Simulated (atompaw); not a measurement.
# Plane-wave convergence, PAW (atompaw) potential for Ag (Z = 47)

```
Element                 : silver
Generator               : atompaw 4.2.0.5
Type                    : PAW
Functional              : PBEsol
Relativity              : scalar-relativistic
Frozen core             : [Ar] 3d10
Valence charge          : 19
Reference configuration : 4s2 4p6 4d10 5s1 5p0
Partial waves           : 4s (bound): rc 1.35 bohr; 5s (bound): rc 2.00 bohr; 4p (bound): rc 1.30 bohr; 5p (bound, empty): rc 1.85 bohr; 4d (bound): rc 2.00 bohr; 4d channel at 2.1 Ry: rc 2.00 bohr
Local potential         : bessel scheme, radius 1.60 bohr
Core correction         : smooth core density matched at 1.10 bohr
Augmentation charge     : sinc compensation charge, radius 1.45 bohr; PAW radius 2.00 bohr; waves and projectors: custom rrkj gramschmidtortho
```

The pseudo-atom Hamiltonian at the reference potential is diagonalised in spherical Bessel functions j_l(qr) that vanish at 20 bohr, with q² up to the cutoff. All-electron valence levels (Ry): 4s -6.9801, 5s -0.3250, 4p -4.3007, 5p -0.0491, 4d -0.5478.

Q: How do the lowest levels (Ry) of each channel move with the cutoff, and are there ghosts?

A:

```json
{"cutoff (Ry)": "8", "s #1": "-4.3795", "s #2": "-0.3222", "p #1": "-3.7438", "p #2": "-0.0114", "d #1": "-0.2440", "d #2": "0.0651", "f #1": "0.1112", "f #2": "0.2390", "Σ f·Δε (mRy)": "11583.8"}
{"cutoff (Ry)": "15", "s #1": "-6.6517", "s #2": "-0.3247", "p #1": "-4.1125", "p #2": "-0.0196", "d #1": "-0.5044", "d #2": "0.0638", "f #1": "0.1112", "f #2": "0.2390", "Σ f·Δε (mRy)": "2220.8"}
{"cutoff (Ry)": "21", "s #1": "-6.9394", "s #2": "-0.3249", "p #1": "-4.1587", "p #2": "-0.0238", "d #1": "-0.5434", "d #2": "0.0637", "f #1": "0.1112", "f #2": "0.2390", "Σ f·Δε (mRy)": "978.3"}
{"cutoff (Ry)": "35", "s #1": "-6.9794", "s #2": "-0.3250", "p #1": "-4.2784", "p #2": "-0.0473", "d #1": "-0.5474", "d #2": "0.0636", "f #1": "0.1112", "f #2": "0.2390", "Σ f·Δε (mRy)": "139.2"}
{"cutoff (Ry)": "45", "s #1": "-6.9795", "s #2": "-0.3250", "p #1": "-4.2988", "p #2": "-0.0486", "d #1": "-0.5477", "d #2": "0.0635", "f #1": "0.1112", "f #2": "0.2390", "Σ f·Δε (mRy)": "13.1"}
{"cutoff (Ry)": "60", "s #1": "-6.9800", "s #2": "-0.3250", "p #1": "-4.2999", "p #2": "-0.0489", "d #1": "-0.5478", "d #2": "0.0635", "f #1": "0.1112", "f #2": "0.2390", "Σ f·Δε (mRy)": "5.5"}
{"cutoff (Ry)": "80", "s #1": "-6.9801", "s #2": "-0.3250", "p #1": "-4.3005", "p #2": "-0.0490", "d #1": "-0.5478", "d #2": "0.0635", "f #1": "0.1112", "f #2": "0.2390", "Σ f·Δε (mRy)": "1.4"}
{"cutoff (Ry)": "110", "s #1": "-6.9801", "s #2": "-0.3250", "p #1": "-4.3007", "p #2": "-0.0490", "d #1": "-0.5478", "d #2": "0.0635", "f #1": "0.1112", "f #2": "0.2390", "Σ f·Δε (mRy)": "0.6"}
{"cutoff (Ry)": "400", "s #1": "-6.9801", "s #2": "-0.3250", "p #1": "-4.3007", "p #2": "-0.0490", "d #1": "-0.5478", "d #2": "0.0635", "f #1": "0.1112", "f #2": "0.2390", "Σ f·Δε (mRy)": "0.0"}
```

Result: no extra level below or beside the all-electron valence levels (s, p, d, f tested); 10 mRy is reached at 50 Ry and 1 mRy at 90 Ry.

Time and hardware: the atompaw run behind this took 8.5 s of wall time on one thread (processor not recorded).
